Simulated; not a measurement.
The neptunium ion Np86+, 7 electrons, occupied as [He] 2s2 2p3 (the NIST ground configuration). Method: Dirac Kohn-Sham, Slater X-alpha with alpha = 0.708, spin-unpolarised, spherical densities, point nucleus; open shells fill j = l - 1/2 first; computed with a radial shooting solver on a logarithmic mesh with Libxc functionals.

Normalised radial functions P(r) = r R(r) (large component), r in bohr:

r            2s1/2   2p1/2
0.000784    1.0488  0.1728
0.0009424   1.1789  0.2028
0.001133    1.3202  0.2389
0.001373    1.4783  0.2846
0.00165     1.6380  0.3381
0.001983    1.8021  0.4033
0.002384    1.9656  0.4832
0.002888    2.1272  0.5859
0.003472    2.2626  0.7072
0.004173    2.3647  0.8560
0.005056    2.4166  1.0464
0.006078    2.3912  1.2685
0.007306    2.2671  1.5347
0.008852    2.0037  1.8637
0.01064     1.5974  2.2285
0.01279     1.0229  2.6362
0.01537     0.2776  3.0728
0.01863    -0.6590  3.5310
0.02239    -1.6529  3.9312
0.02691    -2.6483  4.2391
0.03261    -3.5530  4.3952
0.0392     -4.1469  4.3269
0.04712    -4.3525  4.0103
0.05709    -4.0952  3.4251
0.06862    -3.4464  2.6875
0.08249    -2.5592  1.8921
0.09915    -1.6455  1.1686
0.1201     -0.8668  0.5970
0.1444     -0.3823  0.2580
0.1736     -0.1328  0.0885

2s1/2: eigenvalue -31840 eV, 1 radial node at r = 0.0163 bohr, <r> = 0.0542 bohr, 90 % of the charge inside 0.0856 bohr. 2p1/2: eigenvalue -31336 eV, 0 radial nodes, <r> = 0.0436 bohr, 90 % of the charge inside 0.0737 bohr.

The calculation behind this took 0.05 s (wall time) on one thread (processor not recorded).
